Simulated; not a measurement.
Results of a calculation; reference values are marked as such.
Excited configurations of neutral californium: one electron is placed in a higher orbital outside [Rn] 5f10 7s1. The ground configuration is [Rn] 5f10 7s2. Level of theory: scalar-relativistic Kohn-Sham, PBE, spin-unpolarised, spherical densities, finite nucleus; Fermi nuclear charge, rms radius 5.84 fm (estimated from 0.836 A^(1/3) + 0.57 fm) (a radial shooting solver on a logarithmic mesh with Libxc functionals). Excitation = E - E(ground); binding = E(ion) - E, where the ion is the core of charge +1; n* = 1/sqrt(2 binding) in atomic units, and the quantum defect is n - n*.

outer orbital  excitation (eV)  binding (eV)     n*  quantum defect  eigenvalue (eV)  <r> (bohr)
6d                       3.189         3.390  2.003           3.997           -0.821       4.204
6f                       5.656         0.924  3.838           2.162           -0.430       16.97
7p                       3.238         3.341  2.018           4.982           -1.658       5.910
7d                       5.149         1.431  3.083           3.917           -0.714       12.13
7f                       5.935         0.645  4.593           2.407           -0.367       28.64

The Delta-SCF ionisation energy is 6.580 eV (NIST Atomic Spectra Database: 6.282 eV, measured). Self-interaction in the functional shifts the binding energies and quantum defects, so they are the method's values and not measured ones. Spin polarisation and multiplet splitting are left out, so open shells lie too high by an amount that depends on their filling. Spin-orbit splitting is averaged out at the scalar-relativistic level.

Beside tabulated values, note that spin-unpolarised runs miss the spin-polarisation part of the exchange energy of open shells, and scalar-relativistic runs lack spin-orbit coupling.

Timing: 7 timed runs behind this needed 0.19 to 0.27 s of wall time each (median 0.22 s), on one thread (processor not recorded).
